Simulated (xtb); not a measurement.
xtb input (GFN2-xTB):

```bash
xtb mol.xyz --gfn 2 --ohess tight --chrg 0 --uhf 0
```
mol.xyz:
```
2

Cd     0.07815651    -0.00811413    -1.11475291
S     -0.04675594     0.02500130     1.10826432
```

Output:

```
           -------------------------------------------------
          |                Calculation Setup                |
           -------------------------------------------------

           -------------------------------------------------
          |                 G F N 2 - x T B                 |
           -------------------------------------------------

        Reference                      10.1021/acs.jctc.8b01176
      * Hamiltonian:
        H0-scaling (s, p, d)           1.850000    2.230000    2.230000
        zeta-weighting                 0.500000
      * Dispersion:
        s8                             2.700000
        a1                             0.520000
        a2                             5.000000
        s9                             5.000000
      * Repulsion:
        kExp                           1.500000    1.000000
        rExp                           1.000000
      * Coulomb:
        alpha                          2.000000
        third order                    shell-resolved
        anisotropic                    true
        a3                             3.000000
        a5                             4.000000
        cn-shift                       1.200000
        cn-exp                         4.000000
        max-rad                        5.000000

          ...................................................
          :                      SETUP                      :
          :.................................................:
          :  # basis functions                  14          :
          :  # atomic orbitals                  13          :
          :  # shells                            5          :
          :  # electrons                         8          :
          :  max. iterations                   250          :
          :  Hamiltonian                  GFN2-xTB          :
          :  restarted?                      false          :
          :  GBSA solvation                  false          :
          :  PC potential                    false          :
          :  electronic temp.          300.0000000     K    :
          :  accuracy                    1.0000000          :
          :  -> integral cutoff          0.2500000E+02      :
          :  -> integral neglect         0.1000000E-07      :
          :  -> SCF convergence          0.1000000E-05 Eh   :
          :  -> wf. convergence          0.1000000E-03 e    :
          :  Broyden damping             0.4000000          :
          :  net charge                          0          :
          :  unpaired electrons                  0          :
          ...................................................

 iter      E             dE          RMSdq      gap      omega  full diag
   1     -3.7727808 -0.377278E+01  0.287E+01    2.38       0.0  T
   2     -3.7744990 -0.171822E-02  0.212E+01    1.40       1.0  T
   3     -3.5221396  0.252359E+00  0.145E+01    2.89       1.0  T
   4     -3.8128112 -0.290672E+00  0.183E+00    1.24       1.0  T
   5     -3.8134901 -0.678958E-03  0.993E-01    1.27       1.0  T
   6     -3.8135038 -0.136370E-04  0.230E-01    1.30       1.0  T
[...]
Topologies differ in total number of bonds
Writing topology from bond orders to xtbtopo.mol

molecular dipole:
                 x           y           z       tot (Debye)
 q only:        0.084      -0.022      -1.498
   full:        0.139      -0.037      -2.468       6.284
molecular quadrupole (traceless):
                xx          xy          yy          xz          yz          zz
 q only:       -0.004       0.001      -0.012      -0.067      -0.036       0.016
  q+dip:       -1.136      -0.001      -1.160      -0.303      -0.008       2.295
   full:       -0.262       0.001      -0.278      -0.154      -0.047       0.540

           -------------------------------------------------
Molecule has the following symmetry elements: (Cinf) (sigma)
It seems to be the Cinfv point group
          |                Geometry Summary                 |
           -------------------------------------------------

      molecular mass/u    :      144.4763452
   center of mass at/Å    :        0.0505856      -0.0008068      -0.6241238
  moments of inertia/u·Å² :       -0.1397148E-15   0.1248070E+03   0.1248070E+03
rotational constants/cm⁻¹ :       -0.1206575E+18   0.1350697E+00   0.1350697E+00

 * 1 selected distances

     #   Z          #   Z                                           value/Å
     0   0          0   0                                         0.0000000 (max)

 * 0 distinct bonds (by element types)

   Z      Z             #   av. dist./Å        max./Å        min./Å

           -------------------------------------------------
          |               Frequency Printout                |
           -------------------------------------------------
 vibrational frequencies (cm⁻¹)
eigval :        0.00     0.00     0.00     0.00     0.00   389.10
 reduced masses (amu)
   1: 49.90   2: 49.90   3: 94.58   4: 94.58   5: 94.58   6: 49.90
 IR intensities (km·mol⁻¹)
   1: 13.37   2: 13.37   3:  0.00   4:  0.00   5:  0.00   6:  3.25
 Raman intensities (Ä⁴*amu⁻¹)
   1:  0.00   2:  0.00   3:  0.00   4:  0.00   5:  0.00   6:  0.00
 output can be read by thermo (or use thermo option).
 writing <g98.out> molden fake output.
 recommended (thermochemical) frequency scaling factor: 1.0
           -------------------------------------------------
          |             Thermodynamic Functions             |
           -------------------------------------------------

cin symmetry found (for desy threshold:  0.10E+00) used in thermo

          ...................................................
          :                      SETUP                      :
          :.................................................:
          :  # frequencies                           1      :
          :  # imaginary freq.                       0      :
          :  linear?                              true      :
          :  only rotor calc.                    false      :
          :  symmetry                              cin      :
          :  rotational number                       1      :
          :  scaling factor                  1.0000000      :
          :  rotor cutoff                   50.0000000 cm⁻¹ :
          :  imag. cutoff                  -20.0000000 cm⁻¹ :
          :.................................................:

    mode    ω/cm⁻¹     T·S(HO)/kcal·mol⁻¹    T·S(FR)/kcal·mol⁻¹   T·S(vib)
   ------------------------------------------------------------------------
   ------------------------------------------------------------------------

   temp. (K)  partition function   enthalpy   heat capacity  entropy
                                   cal/mol     cal/K/mol   cal/K/mol   J/K/mol
 298.15  VIB   1.18                  200.882      1.493      1.004
         ROT  0.153E+04              592.502      1.987     16.565
         INT  0.181E+04              793.384      3.481     17.569
         TR   0.168E+28             1481.254      4.968     40.796
         TOT                        2274.6376     8.4488    58.3654   244.2007

       T/K    H(0)-H(T)+PV         H(T)/Eh          T*S/Eh         G(T)/Eh
   ------------------------------------------------------------------------
    298.15    0.362487E-02    0.451129E-02    0.277313E-01   -0.232200E-01
   ------------------------------------------------------------------------

         :::::::::::::::::::::::::::::::::::::::::::::::::::::
         ::                  THERMODYNAMIC                  ::
         :::::::::::::::::::::::::::::::::::::::::::::::::::::
         :: total free energy          -3.827352704568 Eh   ::
         ::.................................................::
         :: total energy               -3.804132727016 Eh   ::
         :: zero point energy           0.000886424257 Eh   ::
         :: G(RRHO) w/o ZPVE           -0.024106401809 Eh   ::
         :: G(RRHO) contrib.           -0.023219977552 Eh   ::
Note: The following floating-point exceptions are signalling: IEEE_DENORMAL
normal termination of xtb
         :::::::::::::::::::::::::::::::::::::::::::::::::::::

optimized geometry written to: xtbopt.xyz

           -------------------------------------------------
          | TOTAL ENERGY               -3.804132727016 Eh   |
          | TOTAL ENTHALPY             -3.799621437073 Eh   |
          | TOTAL FREE ENERGY          -3.827352704568 Eh   |
          | GRADIENT NORM               0.000056709133 Eh/α |
          | HOMO-LUMO GAP               1.277126727574 eV   |
           -------------------------------------------------

------------------------------------------------------------------------
------------------------------------------------------------------------
 total:
 SCF:
 ANC optimizer:
 analytical hessian:
```
